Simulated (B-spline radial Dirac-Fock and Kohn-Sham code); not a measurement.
## At³⁺: non-radiative channels of the M1 vacancy

System: At³⁺, configuration [Xe] 4f14 5d10 6s2 6p2.

Model: independent-particle radiative and Coulomb Auger rates from relativistic LDA hole-state orbitals, with Dirac-Fock energies. Program: a radial atomic solver. Kinetic energies are configuration averages from the vacuum level; the two-hole energies are estimated from single-hole states.

```
transition  kinetic energy (eV)  width (meV)  share (%)
   M1-M2N7                38.38          392        2.1
   M1-M3N3                64.90         1100        5.8
   M1-M2O3                139.0          338        1.8
   M1-M4N1                285.5          508        2.7
   M1-M3N5                318.9          580        3.1
   M1-M5N1                406.7          706        3.7
   M1-M3N6                616.8         3860       20.3
   M1-M3N7                624.1         4750       25.0
   M1-M5N5                952.7          354        1.9
   M1-M5N7               1258.4          338        1.8
```

Coster-Kronig rates are the weakest part of this model and often come out 1.5 to 2.5 times too large. The listed channels hold 68 % of the non-radiative rate. Summed by principal shells, of 19.0 eV in all: MMN 78.8 %, MMO 12.8 %, MNN 5.9 %, MNO 1.3 %, MMP 0.9 %.

Values without a named source are computed, but for edge energies of neutral atoms, which are taken from tables.
